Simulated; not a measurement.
A set of 12 reactions (redistribution), with CCSD(T)/CBS values in kJ/mol:

| reaction | ΔE |
| --- | --- |
| `C[O][GeH2][CH3]` + `B[SiH2]N` → `[BH2][GeH2][O]C` + `C[SiH2]N` | -20.4 |
| `FBO[SiH2][SiH3]` + `BN(CC)[SiH2]Cl` → `BN([SiH2][SiH3])[SiH2]Cl` + `CCOBF` | 57.2 |
| `Br[SiH]1[NH][AlH]1` + `[OH][Hf]([F])([Cl])[SeH]` → `[SeH][SiH]1[NH][AlH]1` + `[OH][Hf]([F])([Cl])[Br]` | -26.8 |
| `N[SiH](O)[Si](N)(Cl)Cl` + `N[SiH2][Si](N)(F)F` → `N[SiH2][Si](N)(Cl)Cl` + `N[SiH](O)[Si](N)(F)F` | 1.5 |
| `O[SiH](O)[O][GeH3]` + `[OH][W]([OH])([OH])([OH])([F])[Cl]` → `O[SiH](Cl)[O][GeH3]` + `[OH][W]([OH])([OH])([OH])([OH])[F]` | 24.9 |
| `[F][Ti]([F])([F])[Cl]` + `C#CC[TeH]` → `C#[C][Ti]([F])([F])[Cl]` + `FC[TeH]` | 211.6 |
| `F[CH2][SnH2][Cl]` + `[SiH3][NH][GeH3]` → `[Cl][SnH2][GeH3]` + `FCN[SiH3]` | -42.9 |
| `FB(Cl)Cl` + `CC[O][Sb]([SiH3])[Cl]` → `CCOB(Cl)Cl` + `[F][Sb]([SiH3])[Cl]` | -26.7 |
| `CB[S][GeH3]` + `BC([SiH3])Cl` → `CBC([SiH3])Cl` + `B[S][GeH3]` | -3.9 |
| `[SiH3]C[SiH2][TeH]` + `C1=C[Te]1` → `[SiH3][TeH]` + `[SiH3]CC1=C[Te]1` | 22.8 |
| `B[SiH2]B` + `N[CH2][GeH2][SiH3]` → `B[CH2][GeH2][SiH3]` + `B[SiH2]N` | -171.2 |
| `[SiH3][SiH2][SiH2][SiH2][GeH2][SiH3]` + `[Cl][GeH3]` → `[SiH3][GeH2][Cl]` + `[SiH3][SiH2][SiH2][SiH2][GeH3]` | 7.5 |

Calculated with an electronic-structure code (gas phase, PBE0-D4/def2-TZVP geometries, no zero-point term in ΔE). CBS: MP2 limit from def2 TZ/QZ plus the TZ coupled-cluster correction, frozen cores. This one scheme is used for every species. DFT in def2-TZVPP. B3LYP here is the variant with VWN-RPA as its local correlation; programs differ in this. Elements past krypton have def2 core potentials. For Br, Ge, Hf, Sb, Se, Sn, Te, Ti, W outer-core shells are correlated without core-valence functions, which leaves a few kJ/mol of doubt a bond. Scalar relativity is left out up to krypton. One conformer a species, not always the lowest.

(1) Give the mean, mean absolute and largest difference (level minus CCSD(T)/CBS, kJ/mol) for: PBE-D4, r2SCAN-D4, ωB97X-V, ωB97M-V, PBE, r2SCAN, B3LYP, HF/def2-TZVPP, CCSD/def2-TZVPP, CCSD(T)/def2-TZVPP, HF/def2-QZVPP, HF/CBS(def2), MP2/CBS(def2), CCSD/CBS(def2). (Best estimate.)

The largest T1 diagnostic in the set is 0.024, for `[F][Ti]([F])([F])[Cl]` (customary mark 0.02).

CCSD(T)/CBS is a level of theory with its own doubt, and the functionals carry their triple-zeta basis error, so these figures describe this set and don't rank the functionals.

## Answers

(1) The calculation gave: 
```tsv
level	mean	mean absolute	largest
PBE-D4	-0.9	4.7	14.7
r2SCAN-D4	-0.9	2.8	-8.4
ωB97X-V	-0.3	3.3	9.2
ωB97M-V	-1.1	2.3	5.5
PBE	-1.6	5.5	16.3
r2SCAN	-1.1	3.0	-8.7
B3LYP	-2.1	4.0	-9.9
HF/def2-TZVPP	-1.5	3.5	-10.4
CCSD/def2-TZVPP	0.6	2.1	4.6
CCSD(T)/def2-TZVPP	0.8	1.8	6.6
HF/def2-QZVPP	-1.6	3.9	-10.6
HF/CBS(def2)	-1.6	4.0	-10.6
MP2/CBS(def2)	0.5	3.9	-14.3
CCSD/CBS(def2)	-0.2	1.0	2.4
```

Wall-clock times of runs on species here (4 to 20 atoms): PBE-D4/def2-TZVPP single point (47 runs), 0.85 to 25 s each on 2 to 4 threads, plus one NVIDIA H100 GPU for 11 of the runs; r2SCAN-D4/def2-TZVPP single point (47 runs), 1.8 to 38 s each on 2 to 4 threads, plus one NVIDIA H100 GPU for 11 of the runs; wB97X-V/def2-TZVPP single point (47 runs), 2.3 to 55 s each on 2 to 4 threads, plus one NVIDIA H100 GPU for 11 of the runs; MP2/def2-QZVPP single point (46 runs), 4.2 to 66 s each on 2 to 4 threads, plus one NVIDIA H100 GPU for 14 of the runs; CCSD(T)/def2-QZVPP single point, 33 s on 4 threads; PBE0-D4/def2-TZVP vibrational analysis (26 runs), 12 s to 4.4 min each on 2 to 4 threads, plus one NVIDIA H100 GPU for 3 of the runs. They ran on various AMD EPYC, Arm Neoverse and Intel Xeon processors (where recorded). Some hosts and some GPUs were shared with other jobs. The program was a development build.
